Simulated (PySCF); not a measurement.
**At⁴⁰⁺: ionisation energy**

At⁴⁰⁺ [Kr] 4d9 [4d3/2^4 4d5/2^5, M_J = 5/2] → At⁴¹⁺ [Kr] 4d8 [4d3/2^4 4d5/2^4, M_J = 4], as a difference of total energies. Calculation: PySCF 2.14, in an uncontracted even-tempered set (16 s from 4.8 bohr⁻², ratio 2.8; 14 p from 6.2 bohr⁻², ratio 2.8; 9 d from 6.2 bohr⁻², ratio 2.8; 3 f from 28 bohr⁻², ratio 3); the two-component X2C-1e Hamiltonian. Correlated levels: [Ar] 3d10 frozen; the 90 highest virtual spinors dropped. "Screened" scales the spin-orbit matrix elements by Boettger's factors to mimic the two-electron term; Breit and QED terms are absent.

```csv
method,ionisation energy (eV)
GHF (spin-free),2020.5
GMP2 (spin-free),2021.0
GHF (screened spin-orbit),2006.3
GMP2 (screened spin-orbit),2006.8
```

Breit and QED terms and the two-electron picture change are absent.

The spin-free rows relax to the high-spin LS determinant and lack the spin-orbit shift.

The labels give the starting determinants; with spin-orbit coupling the two ends relaxed to ⟨J²⟩ = 8.75, ⟨L²⟩ = 6.16, ⟨S²⟩ = 0.91 and ⟨J²⟩ = 20.00, ⟨L²⟩ = 13.26, ⟨S²⟩ = 1.88.

For comparison: 2007 ± 4 eV (theoretical estimate listed by NIST; NIST Atomic Spectra Database, ionization energies).
